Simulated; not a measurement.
Species: No IV. Configuration: [Rn] 5f12.5 7s0.5 (fractional occupations, a model configuration).

Calculated with a radial shooting solver on a logarithmic mesh with Libxc functionals: Dirac Kohn-Sham, SOGGA, spin-unpolarised, spherical densities, point nucleus; open shells are shared between the two j in proportion to 2j + 1.

Energy parts (hartree):
| part | energy |
|---|---|
| total | -36800.6778 |
| kinetic | 48515.9316 |
| electron-nucleus | -98131.7080 |
| Hartree | 13388.5732 |
| exchange-correlation | -573.4747 |

Orbitals (lengths in bohr, moments of r in powers of bohr; r(max) is where P^2 peaks):
orbital     occ.  eigenvalue (hartree)      <r^2>    r(max)
1s1/2          2             -5511.945  0.0001917  0.006597
2s1/2          2             -1073.197   0.002775   0.04102
2p1/2          2             -1037.430   0.001865   0.02829
2p3/2          4             -798.6897   0.003020   0.03865
3s1/2          2             -280.2598    0.01809    0.1167
3p1/2          2             -264.1628    0.01608    0.1074
3p3/2          4             -207.6712    0.02210    0.1277
3d3/2          4             -183.5751    0.01636   0.09730
3d5/2          6             -172.9221    0.01792    0.1025
4s1/2          2             -76.32966    0.08226    0.2587
4p1/2          2             -68.89769    0.08107    0.2540
4p3/2          4             -53.42107     0.1065    0.2921
4d3/2          4             -42.05664     0.1031    0.2785
4d5/2          6             -39.34963     0.1107    0.2889
4f5/2          6             -24.36941    0.09903    0.2400
4f7/2          8             -23.60843     0.1025    0.2444
5s1/2          2             -18.63494     0.3325    0.5240
5p1/2          2             -15.54363     0.3533    0.5340
5p3/2          4             -11.45445     0.4646    0.6092
5d3/2          4              -7.02232     0.5550    0.6418
5d5/2          6              -6.42194     0.5998    0.6650
5f5/2    5.35714              -1.51315      1.154    0.7719
5f7/2    7.14286              -1.42046      1.228    0.7882
6s1/2          2              -3.56388      1.574     1.090
6p1/2          2              -2.61761      1.922     1.174
6p3/2          4              -1.94709      2.726     1.385
7s1/2        0.5              -0.95801      8.834     2.571

The highest occupied level is 7s1/2 at -26.069 eV. The density falls to 0.001 e/bohr^3 at r = 3.62 bohr.

Run time: the run behind this took 0.31 s of wall time on one thread (processor not recorded).
